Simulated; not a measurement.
Coupled-cluster diagnostics for Mo(CNH)(CO)5 (C6HMoNO5).

Geometry of the singlet (PBE-D4/def2-SVP):

```xyz
14

Mo    0.1457   -0.1482    0.2461
C    -0.8016    0.8160   -1.3545
N    -1.3379    1.3619   -2.2609
H    -1.7950    1.8253   -3.0313
C     1.0696   -1.0888    1.8071
O     1.5942   -1.6230    2.6935
C    -1.5366    0.1172    1.3908
O    -2.4871    0.2673    2.0373
C     1.8206   -0.4057   -0.9112
O     2.7667   -0.5511   -1.5653
C     0.8712    1.6588    0.8937
O     1.2808    2.6800    1.2591
C    -0.5879   -1.9469   -0.4152
O    -1.0027   -2.9628   -0.7893
```

In the def2 sets Mo takes a core potential; there is no spin–orbit coupling. Correlated methods freeze 12 core orbitals; core or outer-core shells of Mo are correlated, in sets that lack core-valence functions.

Geometry of the charge 0 triplet (PBE-D4/def2-SVP):

```xyz
14

Mo   -0.016    0.418    0.105
C     0.031   -1.142   -1.336
N     0.061   -2.028   -2.120
H     0.082   -2.761   -2.814
C    -0.028    1.169    2.011
O    -0.032    1.539    3.116
C    -0.078    1.759   -1.437
O    -0.116    2.661   -2.175
C     0.065   -1.436    1.493
O     0.096   -1.809    2.600
C     2.027    0.483    0.116
O     3.187    0.519    0.121
C    -2.060    0.336    0.148
O    -3.219    0.291    0.170
```

Problem. Estimate the CCSD(T) correlation energy, the shares of MP2 and (T), T1 and the reference's ⟨S²⟩ for: charge 0, singlet, own geometry in def2-SVP; charge 0, triplet, own geometry in def2-SVP; and the rough time on 2 threads of AMD EPYC 7R13 on a shared host and a share (18 GiB) of an NVIDIA H100 80GB HBM3.

Solution. 
| state | basis | correlation (eV) | MP2 share (%) | (T) share (%) | T1 | ⟨S²⟩ (pure) | wall time |
| --- | --- | --- | --- | --- | --- | --- | --- |
| charge 0, singlet, own geometry | def2-SVP | -62.694 | 98.1 | 5.0 | 0.022 | 0.00 (0.00) | 16 s |
| charge 0, triplet, own geometry | def2-SVP | -62.077 | 97.0 | 4.8 | 0.028 | 2.06 (2.00) | 39 s |
Customary marks for T1 are 0.02 (closed shells), 0.045 (open shells) and about 0.05 (3d metals). T1 exceeds 0.02 in 2 of 2 rows and 0.045 in 0; the higher it lies, the less the single-reference result can be trusted.
